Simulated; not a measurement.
A set of 12 reactions (ligand exchange), with CCSD(T)/CBS values in kJ/mol:

```json
{"reaction": "`C[O][Mg][NH2]` + `[SiH3]N[SiH3]` → `[NH2][Mg][N]([SiH3])[SiH3]` + CH₃OH", "ΔE": "16.5"}
{"reaction": "`[BH2][GeH2][O]C` + H₂S → `C[O][GeH2][SH]` + BH₃", "ΔE": "-62.0"}
{"reaction": "`O=C=[N][GeH]([F])[Cl]` + HI → `[F][GeH]([Cl])[I]` + `N=C=O`", "ΔE": "-29.6"}
{"reaction": "`C#[C][Ge]([Cl])([Cl])[Cl]` + `CCNC` → `CC[N](C)[Ge]([Cl])([Cl])[Cl]` + `C#C`", "ΔE": "-17.8"}
{"reaction": "`C[SiH2]C(N)F` + `CC[SeH]` → `CC[Se][SiH2]C` + `NCF`", "ΔE": "-89.6"}
{"reaction": "`O[SiH2][SnH2][Cl]` + `OCO` → `OCO[SiH2]O` + `[Cl][SnH3]`", "ΔE": "-80.6"}
{"reaction": "`[BH2][GeH2][O][SiH2]F` + HBr → `[BH2][GeH2][Br]` + `O[SiH2]F`", "ΔE": "-47.4"}
{"reaction": "`[BH2][SnH2][SiH3]` + `C[NH][GeH3]` → `B[N](C)[GeH3]` + `[SiH3][SnH3]`", "ΔE": "-163.9"}
{"reaction": "`B[C](=C)[AlH][CH3]` + `NC[TeH]` → `BNC[TeH]` + `C=[CH][AlH][CH3]`", "ΔE": "-139.8"}
{"reaction": "`[OH][In]([OH])[O][SiH3]` + `CN[SiH2]F` → `CN([SiH3])[SiH2]F` + `[OH][In]([OH])[OH]`", "ΔE": "50.1"}
{"reaction": "`[BH2][Al]([SiH3])[O][SiH3]` + `NBO` → `OBN[SiH3]` + `[BH2][AlH][O][SiH3]`", "ΔE": "-38.0"}
{"reaction": "`FC([SiH3])O[SiH3]` + `[CH3][AlH][OH]` → `[CH3][AlH][O][SiH3]` + `FCO[SiH3]`", "ΔE": "-137.9"}
```

Gas-phase electronic energies from the program, PBE0-D4/def2-TZVP geometries. CCSD(T)/CBS adds triple-zeta CCSD(T) − MP2 to the extrapolated MP2 energy (def2 sets, frozen cores). This one scheme is used for every species. DFT in def2-TZVPP. B3LYP here is the variant with VWN-RPA as its local correlation; programs differ in this. Elements past krypton have def2 core potentials. For Br, Ge, I, In, Mg, Se, Sn, Te outer-core shells are correlated without core-valence functions, which leaves a few kJ/mol of doubt a bond. Scalar relativity is left out up to krypton. Each species was taken in one conformer, which may not be the lowest.

**Question.** Give the mean, mean absolute and largest difference (level minus CCSD(T)/CBS, kJ/mol) for: PBE-D4, B3LYP-D4, ωB97M-V, PBE, r2SCAN, HF/def2-TZVPP, MP2/def2-TZVPP, SCS-MP2/def2-TZVPP, CCSD(T)/def2-TZVPP, HF/def2-QZVPP, MP2/def2-QZVPP, SCS-MP2/def2-QZVPP, MP2/CBS(def2), CCSD/CBS(def2). (Best estimate.)

**Answer.** Computed: 
```json
{"level": "PBE-D4", "mean": "3.5", "mean absolute": "9.4", "largest": "23.6"}
{"level": "B3LYP-D4", "mean": "0.2", "mean absolute": "3.3", "largest": "8.9"}
{"level": "ωB97M-V", "mean": "-0.5", "mean absolute": "3.9", "largest": "-7.6"}
{"level": "PBE", "mean": "5.2", "mean absolute": "10.4", "largest": "24.7"}
{"level": "r2SCAN", "mean": "0.8", "mean absolute": "4.1", "largest": "9.5"}
{"level": "HF/def2-TZVPP", "mean": "0.1", "mean absolute": "14.2", "largest": "-30.4"}
{"level": "MP2/def2-TZVPP", "mean": "-3.2", "mean absolute": "4.8", "largest": "-10.0"}
{"level": "SCS-MP2/def2-TZVPP", "mean": "-1.7", "mean absolute": "6.2", "largest": "-13.5"}
{"level": "CCSD(T)/def2-TZVPP", "mean": "0.3", "mean absolute": "3.6", "largest": "10.6"}
{"level": "HF/def2-QZVPP", "mean": "-0.1", "mean absolute": "14.8", "largest": "-32.4"}
{"level": "MP2/def2-QZVPP", "mean": "-3.4", "mean absolute": "3.8", "largest": "-9.5"}
{"level": "SCS-MP2/def2-QZVPP", "mean": "-1.9", "mean absolute": "5.2", "largest": "-11.4"}
{"level": "MP2/CBS(def2)", "mean": "-3.5", "mean absolute": "3.9", "largest": "-9.2"}
{"level": "CCSD/CBS(def2)", "mean": "0.6", "mean absolute": "2.1", "largest": "-4.4"}
```

The largest T1 diagnostic in the set is 0.018, for `N=C=O` (customary mark 0.02).

CCSD(T)/CBS is a level of theory with its own doubt, and the functionals carry their triple-zeta basis error, so these figures describe this set and don't rank the functionals.

Wall-clock times of runs on species here (2 to 16 atoms): PBE-D4/def2-TZVPP single point (48 runs), 0.2 to 8.5 s each on 2 to 4 threads, plus one NVIDIA H100 GPU for 2 of the runs; B3LYP-D4/def2-TZVPP single point (48 runs), 0.25 to 26 s each on 2 to 4 threads, plus one NVIDIA H100 GPU for 2 of the runs; B97M-V/def2-TZVPP single point (35 runs), 0.55 to 23 s each on 2 to 4 threads, plus one NVIDIA H100 GPU for one of the runs; wB97M-V/def2-TZVPP single point (48 runs), 0.7 to 42 s each on 2 to 4 threads, plus one NVIDIA H100 GPU for 2 of the runs; PBE0-D4/def2-TZVP relaxation (48 runs), 0.6 s to 1.7 min each on 2 to 4 threads, plus one NVIDIA H100 GPU for 6 of the runs; PBE0-D4/def2-TZVP vibrational analysis (35 runs), 2.9 s to 4.6 min each on 2 to 4 threads, plus one NVIDIA H100 GPU for 4 of the runs. They ran on various AMD EPYC, Arm Neoverse and Intel Xeon processors (where recorded). Some hosts and some GPUs were shared, so the times are rough. The program was a development build.
